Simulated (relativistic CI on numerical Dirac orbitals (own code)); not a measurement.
# Inner-shell lines of Og⁸⁴⁺

These numbers are calculated, not measured: Dirac-Coulomb-Breit CI, orbitals from a KLI potential per configuration, model QED, unscaled Slater integrals (own radial code, finite nucleus).

Configurations in the expansion (outside the closed core 1s2 2s2 3s2 3p6 3d10): 2p6.4s2.4p4, 2p5.4s2.4p4.4d, 2p5.4s2.4p4.5s, 2p5.4s2.4p4.5d, 2p6.4s.4p5, 2p5.4s.4p5.4d, 2p5.4s.4p5.5d. Levels of other configurations are missing.

The table holds the strongest lines. The upper levels have an inner-shell vacancy. Auger decay, open to those above the ionisation limit, is not computed, and radiative decays to configurations outside the model are missing too. Absolute energies can be off by a few tenths of a per cent, so close lines can change order. LS names give the leading component, which can be well under half, for lower levels too. Brackets number the levels in order of energy.

```csv
λ (Å),Upper,Lower,A (s⁻¹),gA (s⁻¹)
0.412899,2p5.4s2.4p4.4d 3D°_3 [36],2p6.4s2.4p4 3P_2 [1],3.82e+15,2.67e+16
0.412734,2p5.4s.4p5.4d 3D_3 [139],2p6.4s.4p5 3P°_2 [5],4.34e+15,3.04e+16
0.41273,2p5.4s2.4p4.4d 3P°_2 [40],2p6.4s2.4p4 3P_2 [1],2.38e+15,1.19e+16
0.412729,2p5.4s.4p5.4d 3D_2 [149],2p6.4s.4p5 1P°_1 [6],2.69e+15,1.35e+16
0.412685,2p5.4s2.4p4.4d 1P°_1 [47],2p6.4s2.4p4 1S_0 [2],2.65e+15,7.96e+15
0.412659,2p5.4s2.4p4.4d 3D°_2 [99],2p6.4s2.4p4 3P_1 [3],4.04e+15,2.02e+16
0.412626,2p5.4s2.4p4.4d 1F°_3 [108],2p6.4s2.4p4 1D_2 [4],4.36e+15,3.05e+16
0.412568,2p5.4s.4p5.4d 3P_2 [143],2p6.4s.4p5 3P°_2 [5],4.20e+15,2.10e+16
0.412558,2p5.4s2.4p4.4d 1P°_1 [45],2p6.4s2.4p4 3P_2 [1],2.60e+15,7.80e+15
0.412556,2p5.4s2.4p4.4d 3P°_2 [109],2p6.4s2.4p4 1D_2 [4],1.40e+15,6.98e+15
0.412537,2p5.4s2.4p4.4d 3S°_1 [106],2p6.4s2.4p4 3P_1 [3],3.83e+15,1.15e+16
0.412533,2p5.4s.4p5.4d 3D_2 [153],2p6.4s.4p5 1P°_1 [6],1.44e+15,7.20e+15
0.412512,2p5.4s2.4p4.4d 3D°_2 [110],2p6.4s2.4p4 1D_2 [4],2.62e+15,1.31e+16
0.412459,2p5.4s2.4p4.4d 3P°_2 [46],2p6.4s2.4p4 3P_2 [1],1.55e+15,7.73e+15
0.412244,2p5.4s2.4p4.4d 3P°_1 [122],2p6.4s2.4p4 1D_2 [4],2.38e+15,7.13e+15
0.379588,2p5.4s2.4p4.5d 3D°_3 [206],2p6.4s2.4p4 3P_2 [1],1.15e+15,8.08e+15
0.37956,2p5.4s2.4p4.5d 3P°_2 [207],2p6.4s2.4p4 3P_2 [1],1.76e+15,8.80e+15
0.379255,2p5.4s.4p5.5d 3P_2 [355],2p6.4s.4p5 3P°_2 [5],1.39e+15,6.96e+15
0.379163,2p5.4s2.4p4.5d 1F°_3 [310],2p6.4s2.4p4 1D_2 [4],1.41e+15,9.90e+15
0.379157,2p5.4s2.4p4.5d 1D°_2 [311],2p6.4s2.4p4 1D_2 [4],1.48e+15,7.41e+15
0.279113,2p5.4s2.4p4.4d 3P°_1 [413],2p6.4s2.4p4 3P_2 [1],3.20e+15,9.59e+15
0.279105,2p5.4s2.4p4.4d 3P°_2 [414],2p6.4s2.4p4 3P_2 [1],3.40e+15,1.70e+16
0.279091,2p5.4s2.4p4.4d 3D°_1 [417],2p6.4s2.4p4 1S_0 [2],3.80e+15,1.14e+16
0.279088,2p5.4s2.4p4.4d 3D°_3 [415],2p6.4s2.4p4 3P_2 [1],3.94e+15,2.76e+16
0.279062,2p5.4s.4p5.4d 5P_1 [456],2p6.4s.4p5 3P°_2 [5],2.86e+15,8.58e+15
0.279019,2p5.4s.4p5.4d 3D_2 [459],2p6.4s.4p5 3P°_2 [5],3.52e+15,1.76e+16
0.279018,2p5.4s.4p5.4d 3F_2 [471],2p6.4s.4p5 1P°_1 [6],3.91e+15,1.96e+16
0.279014,2p5.4s2.4p4.4d 3D°_1 [435],2p6.4s2.4p4 3P_1 [3],2.74e+15,8.23e+15
0.279007,2p5.4s.4p5.4d 3D_1 [472],2p6.4s.4p5 1P°_1 [6],3.85e+15,1.15e+16
0.279006,2p5.4s2.4p4.4d 3G°_3 [437],2p6.4s2.4p4 1D_2 [4],3.61e+15,2.52e+16
0.279,2p5.4s.4p5.4d 3D_3 [460],2p6.4s.4p5 3P°_2 [5],3.88e+15,2.72e+16
0.278983,2p5.4s2.4p4.4d 3D°_2 [436],2p6.4s2.4p4 3P_1 [3],2.51e+15,1.25e+16
0.278903,2p5.4s2.4p4.4d 3P°_1 [438],2p6.4s2.4p4 1D_2 [4],2.85e+15,8.56e+15
0.278891,2p5.4s2.4p4.4d 3P°_2 [439],2p6.4s2.4p4 1D_2 [4],2.56e+15,1.28e+16
0.278845,2p5.4s2.4p4.4d 3P°_2 [439],2p6.4s2.4p4 3P_1 [3],1.42e+15,7.08e+15
```

Cost: the run behind this needed 2.3 s of wall time on one thread (processor not recorded).
